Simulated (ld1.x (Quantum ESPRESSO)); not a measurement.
Configuration tests for praseodymium (Pr) (PAW)

Pr (Z = 59), PAW, made with ld1.x (Quantum ESPRESSO) 7.5 (PBEsol, scalar-relativistic). Core [Kr] 4d10, reference 4f3 5s2 5p6 5d0 6s1.5 6p0.5. Waves: 5s (bound): rcut 2.50, rcutus 3.04 bohr; 6s (bound): rcut 2.50, rcutus 3.04 bohr; 5p (bound): rcut 2.65, rcutus 2.80 bohr; 6p (bound): rcut 2.65, rcutus 2.80 bohr; 5d (bound, empty): rcut 2.40, rcutus 3.00 bohr; 5d channel at 0.55 Ry: rcut 2.40, rcutus 3.00 bohr; 4f (bound): rcut 1.15, rcutus 1.45 bohr; 4f channel at 2.8 Ry: rcut 1.15, rcutus 1.45 bohr. Local part: all-electron potential smoothed inside 1.25 bohr (lloc = -2). Core correction: Bessel-smoothed model core inside 1.25 bohr. Augmentation charge: GAUSS, radius 1.15 bohr.

Energies are relative to the spin-unpolarised reference configuration 4f3 5s2 5p6 5d0 6s1.5 6p0.5; without spin polarisation the order of configurations can differ from experiment. Not all tests gave a result: test run stopped at test 6 of 7 (negative rho), 2 before it not solved. Left out of the table: 4f3 5s2 5p6 5d0 6s0 6p0 (solver errors, printed error -887 eV); 4f2 5s2 5p6 5d0 6s0 6p0 (solver errors, printed error -778 eV).

Its overlap operator is not positive definite in a basis up to 400 Ry (lowest eigenvalue s -0.05, p -0.19, d -0.47), so the file is unfit for use: the generalised eigenproblem breaks down once the basis is large enough, and its test numbers describe a broken file.

```
      valence configuration  charge  ΔE all-electron (eV)  error AE − PS (meV)
    4f3 5s2 5p6 5d0 6s2 6p0       0                -1.135                 -6.0
    4f3 5s2 5p6 5d0 6s1 6p0      +1                 4.605                  -14
4f3 5s2 5p6 5d0.5 6s1.5 6p0       0                -0.378                 -3.2
```

Levels in the configuration 4f3 5s2 5p6 5d0 6s1 6p0:

| level | all-electron (eV) | pseudo (eV) |
| --- | --- | --- |
| 4f | -7.077 | -6.922 |
| 5s | -44.926 | -44.847 |
| 5p | -27.341 | -27.294 |
| 6s | -8.082 | -8.139 |

The ghost test of this file was not conclusive.

Time and hardware: the run behind this needed 3.1 s (wall time) on one thread (processor not recorded).
